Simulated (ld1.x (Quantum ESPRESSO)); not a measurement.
**Plane-wave convergence, TM potential for copper (Cu)**

ld1.x (Quantum ESPRESSO) 7.5 input, shortened:

```
&input
   title='Cu', zed=29., rel=1, dft='PBESOL', iswitch=3,
   config='[Ar] 3d10 4s1 4p0'
 /
 &inputp
   pseudotype=2, tm=.true., lloc=1,
   nlcc=.true., new_core_ps=.true., rcore=0.45
 /
3
3S  1  0   2.00   0.00  0.95  0.95  0.0
3D  3  2  10.00   0.00  0.90  0.90  0.0
3P  2  1   6.00   0.00  0.85  0.85  0.0
 &test
   configts(1)='3s2 3p6 3d10 4s1 4p0'
 /
```

Occupied shells without a wave of their own: 4s. They enter only through the test configuration that unscreens the potential, and ld1.x also counts them in the model core charge.

The pseudo-atom Hamiltonian at the reference potential is diagonalised in spherical Bessel functions j_l(qr) that vanish at 20 bohr, with q² up to the cutoff. All-electron valence levels (Ry): 3s -8.4085, 4s -0.3387, 3d -0.3718, 3p -5.2918, 4p -0.0467.

Problem. How do the lowest levels (Ry) of each channel move with the cutoff, and are there ghosts?

Solution.

```
cutoff (Ry)     s #1     s #2    s #3     d #1     p #1     p #2    p #3    f #1    f #2  Σ f·Δε (mRy)
          8  -6.7929  -0.2263  0.0207   0.0645  -1.1681   0.0090  0.0917  0.1127  0.2420       32460.9
         18  -8.1013  -0.3307  0.0108   0.0644  -3.0246  -0.0140  0.0708  0.1127  0.2419       18599.4
         35  -8.1643  -0.3445  0.0097   0.0643  -4.7313  -0.0366  0.0595  0.1127  0.2419        8218.2
         55  -8.3093  -0.3472  0.0095   0.0640  -5.2065  -0.0449  0.0566  0.1127  0.2419        5071.7
         90  -8.3963  -0.3500  0.0093   0.0629  -5.2858  -0.0469  0.0559  0.1127  0.2419        4406.8
        140  -8.4017  -0.3503  0.0092  -0.1617  -5.2895  -0.0469  0.0559  0.1127  0.2419        2128.5
        230  -8.4082  -0.3506  0.0092  -0.3679  -5.2918  -0.0469  0.0559  0.1127  0.2419          38.9
        400  -8.4085  -0.3506  0.0092  -0.3717  -5.2919  -0.0469  0.0559  0.1127  0.2419           0.0
```

Result: no extra level below or beside the all-electron valence levels (s, d, p, f tested); 10 mRy is reached at 260 Ry and 1 mRy at over 300 Ry.

ld1.x takes every shell without a wave as core, so the model core holds the 4s electrons as well and exchange and correlation see them twice. This cancels in the reference configuration, but the file is broken for other ones, and its errors say nothing about a proper core correction. Its largest configuration-test error is -1100 meV.

The calculation behind this took 1.1 s of wall time on one thread (processor not recorded).
